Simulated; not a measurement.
All-electron atom: the hassium ion Hs2+ in [Rn] 5f14 6d5 7s1. Method: non-relativistic Kohn-Sham, exchange-only B88, spin-polarised, spherical densities, point nucleus; open shells are filled with parallel spins first (spin-orbit coupling, left out, can overturn this in heavy ions); relativity is left out, which matters for an element this heavy; computed with a radial shooting solver on a logarithmic mesh with Libxc functionals.

Radial electron density D(r) = 4 pi r^2 rho(r):

| r (bohr) | D(r) (e/bohr) | spin D(r) |
|---|---|---|
| 0.0006325 | 4.009 | 0.0000904 |
| 0.0007423 | 5.392 | 0.000122 |
| 0.0008711 | 7.221 | 0.000163 |
| 0.001014 | 9.489 | 0.000213 |
| 0.00119 | 12.58 | 0.000282 |
| 0.001397 | 16.57 | 0.000371 |
| 0.001639 | 21.66 | 0.000483 |
| 0.001908 | 27.70 | 0.000615 |
| 0.002239 | 35.52 | 0.000782 |
| 0.002627 | 44.98 | 0.000980 |
| 0.003059 | 55.57 | 0.00119 |
| 0.003589 | 68.28 | 0.00143 |
| 0.004212 | 82.30 | 0.00167 |
| 0.004904 | 96.26 | 0.00187 |
| 0.005754 | 110.7 | 0.00200 |
| 0.006753 | 123.7 | 0.00199 |
| 0.007925 | 133.8 | 0.00177 |
| 0.009226 | 139.6 | 0.00132 |
| 0.01083 | 141.3 | 0.000597 |
| 0.0127 | 138.9 | -0.000277 |
| 0.01479 | 134.9 | -0.000947 |
| 0.01736 | 132.4 | -0.000862 |
| 0.02037 | 135.5 | 0.00112 |
| 0.02371 | 146.3 | 0.00623 |
| 0.02783 | 165.2 | 0.0171 |
| 0.03265 | 186.8 | 0.0358 |
| 0.03832 | 203.0 | 0.0642 |
| 0.04461 | 206.8 | 0.100 |
| 0.05235 | 198.4 | 0.143 |
| 0.06143 | 186.1 | 0.181 |
| 0.07152 | 182.5 | 0.195 |
| 0.08393 | 192.5 | 0.167 |
| 0.09849 | 206.8 | 0.0929 |
| 0.1147 | 206.9 | 0.0101 |
| 0.1346 | 185.8 | -0.0201 |
| 0.1579 | 159.3 | 0.0693 |
| 0.1853 | 151.5 | 0.244 |
| 0.2157 | 161.2 | 0.346 |
| 0.2531 | 162.2 | 0.255 |
| 0.2971 | 133.1 | 0.0481 |
| 0.3458 | 91.71 | 0.0217 |
| 0.4058 | 65.25 | 0.329 |
| 0.4763 | 64.97 | 0.699 |
| 0.5544 | 70.20 | 0.674 |
| 0.6507 | 63.31 | 0.227 |
| 0.7635 | 46.16 | -0.0730 |
| 0.896 | 30.64 | 0.369 |
| 1.043 | 22.07 | 1.47 |
| 1.224 | 17.05 | 2.77 |
| 1.437 | 12.83 | 3.56 |
| 1.672 | 8.840 | 3.58 |
| 1.962 | 5.357 | 3.02 |
| 2.303 | 3.032 | 2.22 |
| 2.681 | 1.720 | 1.49 |
| 3.146 | 0.9140 | 0.867 |
| 3.692 | 0.4408 | 0.434 |
| 4.333 | 0.1788 | 0.178 |
| 5.044 | 0.06078 | 0.0607 |
| 5.919 | 0.01459 | 0.0146 |
| 6.946 | 0.002447 | 0.00245 |
| 8.087 | 0.0003033 | 0.000303 |

D(r) has 5 maxima, at r = 0.0106, 0.0432, 0.107, 0.236, 0.559 bohr, and minima at 0.0175, 0.0693, 0.179, 0.436 bohr, inside which lie 1.88, 11.38, 31.65, 61.89 electrons.

Run time: the calculation behind this took 0.45 s of wall time on one thread (processor not recorded).
